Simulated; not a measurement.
# Worked example: the barrier

An elementary step of CH6Cl3Si2, doublet (SiCl₃ ([Cl][Si]([Cl])[Cl]) + CH₆Si ([CH3][SiH3]) → SiHCl₃ ([Cl][SiH]([Cl])[Cl]) + CH₅Si ([CH3][SiH2]); bonds formed: H1–Si4; bonds broken: H1–Si2). “Start” is the structure reached by relaxing down from the saddle towards the reactants; PBE0-D4/def2-TZVP structures. The saddle:

```
12
angstrom
H -0.2379 0.0299 1.0046
Si -0.0140 -1.4852 -0.0354
C 0.2728 -0.7611 -1.7343
Si -0.2547 1.6355 1.5137
Cl 1.5583 2.0877 2.3497
Cl -1.7438 2.1218 2.8324
Cl -0.4852 2.7661 -0.1817
H 1.1560 -2.2559 0.4674
H -1.2469 -2.3161 0.0353
H -0.5842 -0.1581 -2.0418
H 1.1546 -0.1170 -1.7319
H 0.4250 -1.5474 -2.4781
```

Computed with an electronic-structure code (basis: def2-TZVPP and def2-QZVPP); correlated methods freeze the cores; orbitals are unrestricted.

Energies in eV:

| quantity | saddle | start |
| --- | --- | --- |
| Hartree–Fock, triple zeta (X = 3) | -54365.38540 | -54366.17543 |
| Hartree–Fock, quadruple zeta (X = 4) | -54366.96793 | -54367.75871 |
| MP2 correlation, X = 3 | -26.98123 | -26.69497 |
| MP2 correlation, X = 4 | -29.42752 | -29.12640 |
| CCSD(T) correlation, X = 3 | -30.58870 | -30.26548 |

(1) Work out the barrier at the basis limit: extrapolate Hartree–Fock as E(X) = E∞ + A exp(−7.88 √X) and the MP2 correlation as E(X) = E∞ + B X^−2.97 (the exponents that Neese and Valeev fitted for def2-TZVPP and QZVPP), then add CCSD(T) − MP2 in triple zeta.

The T1 diagnostic stays at or below 0.012. ⟨S²⟩ of the unrestricted Hartree–Fock references: 0.75 to 0.78 (a pure state has 0.75).

## Answers

(1) Each step is linear, so take the differences first (saddle − start): Hartree–Fock 0.79003 (X = 3) and 0.79078 (X = 4); MP2 correlation -0.28626 and -0.30112; CCSD(T) correlation -0.32322.
Two points give E∞ = E(4) + w [E(4) − E(3)], with w = 1/(exp(7.88 (2 − √3)) − 1) = 0.1377 for Hartree–Fock and w = 1/((4/3)^2.97 − 1) = 0.7407 for the correlation.
Hartree–Fock: 0.79078 + 0.1377 × 0.00075 = 0.7909 eV.
MP2 correlation: -0.30112 + 0.7407 × (-0.01486) = -0.3121 eV.
CCSD(T) − MP2: -0.32322 − (-0.28626) = -0.0370 eV.
Sum: 0.7909 + (-0.3121) + (-0.0370) = 0.4418 eV, or 10.19 kcal/mol. Plain CCSD(T) in triple zeta gives 0.4668 eV, so the larger basis shifts the result by -0.0250 eV.

Radical steps of this kind take place in plasma deposition and etching.

Labels in which every atom is bracketed show which atoms are joined, not bond orders.

For scale, one of the runs: CCSD(T)/def2-TZVPP, 325 basis functions, launched by `dft run in.yaml --threads 4 --pin off --events-out ev --progress --plain --max-ram 66560MiB --backend cuda --devices 0, --max-vram 37GiB`. Time: 22 s of wall clock on 4 CPU threads of an AMD EPYC 7R13 and a share of one NVIDIA H100; the host was shared. Peak host memory: 0.86 GiB.
